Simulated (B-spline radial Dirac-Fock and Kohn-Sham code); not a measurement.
Np⁵⁺: N6-O45O45 lines in intermediate coupling

System: the Np⁵⁺ ion in the configuration [Rn] 5f1 7s1 (an excited configuration).

The computed values come from an atomic code on a B-spline grid: Dirac-Fock (average of configuration) total-energy differences with a finite nucleus, the Breit interaction including its frequency dependence, and self-energy and vacuum-polarisation corrections. The two-hole levels come from diagonalising the Coulomb interaction among the jj configurations; intensities are independent-particle Coulomb rates. Kinetic energies are from the vacuum level. Correlation energy is missing from these numbers. Open outer shells are spectators and are not coupled to the holes.

```csv
kinetic energy (eV),J,leading jj holes (weight),leading LS term (weight),intensity (%)
95.18,0,O4O4 (0.96),¹S0 (0.60),12.8
100.8,2,O4O4 (0.98),³F2 (0.54),21.6
107.6,4,O4O5 (0.98),¹G4 (0.90),40.3
108.1,1,O4O5 (1.00),³P1 (1.00),3.4
109.1,2,O4O5 (0.98),³P2 (0.51),5.5
111.1,3,O4O5 (1.00),³F3 (1.00),7.7
113.8,0,O5O5 (0.96),³P0 (0.60),0.6
117.8,2,O5O5 (0.99),¹D2 (0.49),5.0
119.8,4,O5O5 (0.98),³F4 (0.90),2.9
```

The strongest line, by its leading LS label ¹G4, lies at 107.6 eV. The mean weight of the leading component is 0.98 in jj and 0.73 in LS coupling, so jj labels describe these levels better.
